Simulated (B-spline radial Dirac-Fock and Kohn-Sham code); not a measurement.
How the levels of plutonium move as electrons are removed

These are calculated numbers from a radial atomic solver; the model is Dirac-Fock energy differences between relaxed states, corrected for Breit and QED terms. Each ion is free and in its tabulated ground configuration. The model has no electron correlation.

Reference: Pu⁶⁰⁺, [Ar] 3d10 4s2 4p4, with 1s 125418.8 eV, 2s 26707.7 eV, 2p1/2 25872.3 eV, 3s 9359.0 eV, 3p1/2 8991.2 eV. Shifts from it, in eV (a dash: the subshell is empty, belongs to an open shell averaged over j, or its hole state is left out as unreliable):

```csv
ion,configuration,1s,2s,2p1/2,3s,3p1/2
Pu⁶¹⁺,[Ar] 3d10 4s2 4p3,+127.2,+114.3,–,+100.0,–
Pu⁶²⁺,[Ar] 3d10 4s2 4p2,+255.6,+229.4,+232.9,+200.6,+201.5
Pu⁶³⁺,[Ar] 3d10 4s2 4p1,+385.1,+345.6,+350.9,+302.0,+303.4
Pu⁶⁴⁺,[Ar] 3d10 4s2,+515.8,+462.6,+469.8,+404.0,+406.0
Pu⁶⁵⁺,[Ar] 3d10 4s1,+645.7,+578.1,+591.6,–,+512.2
Pu⁶⁶⁺,[Ar] 3d10,+782.2,+698.3,+714.2,+608.8,+619.0
Pu⁶⁷⁺,[Ar] 3d9,+1009.1,+917.6,+936.6,+774.9,+788.5
Pu⁶⁸⁺,[Ar] 3d8,+1238.6,+1139.0,+1161.2,+942.2,+959.4
```
